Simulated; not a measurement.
Consider the redistribution: `CBO[SiH](O)F` + `F[SiH2]NC[SiH3]` → `CBNC[SiH3]` + `O[SiH](F)O[SiH2]F`.

Program: an electronic-structure code. Geometries: PBE0-D4/def2-TZVP. ΔE: electronic, gas phase. CCSD(T)/CBS is the MP2 limit (def2-TZVPP, def2-QZVPP) plus CCSD(T) − MP2 in def2-TZVPP, frozen cores. Functionals use def2-TZVPP. One conformer a species, not always the lowest.

```
        level  ΔE (kJ/mol)
       r2SCAN        -70.3
MP2/CBS(def2)        -72.0
```

(1) What does CCSD(T)/CBS give? (Estimate.)

Largest T1 diagnostic among the species: 0.012.

Results:

(1) Computed: -70.6 kJ/mol. The listed levels differ from it by 0.3, -1.4 kJ/mol.

The D4 term adds +3.3 kJ/mol with B3LYP and +1.7 kJ/mol with PBE0; it sums over pairs of atoms, weighted by their polarisabilities, and B3LYP, whose exchange is more repulsive, gets the larger term.

B3LYP here is the variant with VWN-RPA as its local correlation; programs differ in this.

CCSD(T)/CBS has its own doubt, a few kJ/mol and more with outer-core shells, so smaller differences from it don't rank the levels.

Wall times of runs on species here (10 to 15 atoms): PBE0-D4/def2-TZVPP single point (4 runs), 1.8 to 2.9 s each; CCSD(T)/def2-TZVPP single point (4 runs), 86 s to 3.5 min each. They ran on 4 threads of various AMD EPYC and Intel Xeon processors. The hosts were shared, and the program was a development build.
